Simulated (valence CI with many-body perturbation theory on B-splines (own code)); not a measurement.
Results of a calculation; reference values are marked as such.
Energy levels of Rf XCII

Method: valence CI with perturbative core correlation (CI+MBPT): three valence electrons over a frozen Dirac-Fock core [Ne], radial functions for each j: 9 s, 9 p, 8 d, 6 f, 3 g, 1 h, with the one-electron correlation potential Σ1, the two-electron term Σ2, the three-electron term Σ3, Breit, model QED; selected CI, second order for the rest, scaled by the run's own slope (own B-spline code, finite nucleus).

No measured spectrum was set against this ion. As an estimate, large intervals hold to a few tenths of a per cent, small ones and those within an open d or f shell to about a per cent.

Levels 1 to 33 of 33, with energies above the lowest level, (3s^2 3p1/2) J=1/2. "Leading %" is the weight of the configuration and term that name the level; weights of strongly mixed levels are sums over their largest components and can fall short, so below about 35 % the name and the second component can differ from the true leading terms, or belong to a minority configuration. In the jj column 3d3/2^4 stands for four electrons in 3d with j = 3/2.

| No. | Configuration | Term | J | E (eV) | Leading % | Leading jj | g |
| --- | --- | --- | --- | --- | --- | --- | --- |
| 1 | 3s2 3p | 2P° | 1/2 | 0.0 | 100 | 3s^2 3p1/2 (100 %) | 0.622 |
| 2 | 3s 3p2 | 4P | 1/2 | 299.7 | 47 | 3s 3p1/2^2 (100 %) | 1.995 |
| 3 | 3s2 3p | 2P° | 3/2 | 2002.0 | 99 | 3s^2 3p3/2 (99 %) | 1.304 |
| 4 | 3s 3p2 | 4P | 3/2 | 2249.8 | 85 | 3s 3p1/2 3p3/2 (98 %) | 1.571 |
| 5 | 3s 3p2 | 2D | 5/2 | 2279.3 | 65 | 3s 3p1/2 3p3/2 (100 %) | 1.304 |
| 6 | 3s2 3d | 2D | 3/2 | 2300.8 | 35 | 3s 3p1/2 3p3/2 (65 %) | 0.959 |
| 7 | 3s 3p2 | 2P | 1/2 | 2326.4 | 68 | 3s 3p1/2 3p3/2 (100 %) | 1.296 |
| 8 | 3s2 3d | 2D | 3/2 | 2376.0 | 63 | 3s^2 3d3/2 (63 %) | 0.843 |
| 9 | 3s 3p 3d | 4F° | 3/2 | 2571.5 | 66 | 3s 3p1/2 3d3/2 (93 %) | 0.584 |
| 10 | 3s 3p 3d | 2F° | 5/2 | 2603.4 | 38 | 3s 3p1/2 3d3/2 (100 %) | 0.986 |
| 11 | 3p3 | 2P° | 3/2 | 2606.9 | 31 | 3p1/2^2 3p3/2 (62 %) | 1.162 |
| 12 | 3s 3p 3d | 4D° | 1/2 | 2649.5 | 52 | 3s 3p1/2 3d3/2 (100 %) | 0.413 |
| 13 | 3s 3p 3d | 4D° | 3/2 | 2672.9 | 21 | 3s 3p1/2 3d3/2 (70 %) | 1.249 |
| 14 | 3s2 3d | 2D | 5/2 | 2741.7 | 99 | 3s^2 3d5/2 (99 %) | 1.174 |
| 15 | 3p2 3d | 2D | 3/2 | 2931.2 | 43 | 3p1/2^2 3d3/2 (99 %) | 0.767 |
| 16 | 3s 3p 3d | 4P° | 5/2 | 2995.3 | 38 | 3s 3p1/2 3d5/2 (100 %) | 1.337 |
| 17 | 3s 3p 3d | 2F° | 7/2 | 3020.3 | 41 | 3s 3p1/2 3d5/2 (100 %) | 1.210 |
| 18 | 3s 3p 3d | 2F° | 5/2 | 3036.5 | 49 | 3s 3p1/2 3d5/2 (100 %) | 1.019 |
| 19 | 3s 3p 3d | 2P° | 3/2 | 3040.5 | 39 | 3s 3p1/2 3d5/2 (99 %) | 1.113 |
| 20 | 3p2 3d | 2D | 5/2 | 3350.1 | 37 | 3p1/2^2 3d5/2 (99 %) | 1.174 |
| 21 | 3s 3p2 | 4P | 5/2 | 4268.8 | 65 | 3s 3p3/2^2 (100 %) | 1.430 |
| 22 | 3s 3p2 | 2S | 1/2 | 4328.0 | 67 | 3s 3p3/2^2 (100 %) | 1.942 |
| 23 | 3s 3p2 | 2P | 3/2 | 4339.0 | 57 | 3s 3p3/2^2 (100 %) | 1.174 |
| 24 | 3p3 | 2D° | 5/2 | 4575.1 | 42 | 3s 3p3/2 3d3/2 (58 %) | 1.191 |
| 25 | 3p3 | 4S° | 3/2 | 4592.7 | 33 | 3p1/2 3p3/2^2 (60 %) | 1.402 |
| 26 | 3s 3p 3d | 4P° | 1/2 | 4607.6 | 78 | 3s 3p3/2 3d3/2 (93 %) | 2.124 |
| 27 | 3s 3p 3d | 4D° | 3/2 | 4611.5 | 32 | 3s 3p3/2 3d3/2 (70 %) | 1.228 |
| 28 | 3s 3p 3d | 2F° | 7/2 | 4618.4 | 48 | 3s 3p3/2 3d3/2 (99 %) | 1.181 |
| 29 | 3p3 | 2P° | 1/2 | 4622.3 | 63 | 3p1/2 3p3/2^2 (63 %) | 0.614 |
| 30 | 3p3 | 2D° | 5/2 | 4627.4 | 35 | 3s 3p3/2 3d3/2 (64 %) | 1.106 |
| 31 | 3s 3p 3d | 2D° | 3/2 | 4668.9 | 53 | 3s 3p3/2 3d3/2 (90 %) | 1.012 |
| 32 | 3s 3p 3d | 2F° | 5/2 | 4685.4 | 48 | 3s 3p3/2 3d3/2 (78 %) | 1.001 |
| 33 | 3s 3p 3d | 2P° | 1/2 | 4699.9 | 48 | 3s 3p3/2 3d3/2 (71 %) | 0.613 |

The ionisation energy to 3s2 1S_0 of the next ion comes out as 15985 eV (NIST: 16000 ± 300 eV (theoretical)). All 33 levels together are meant to be complete up to 4855.7 eV.

The calculation behind this took 16 s on one thread of Arm Neoverse V1. The host was shared, so the time is rough.
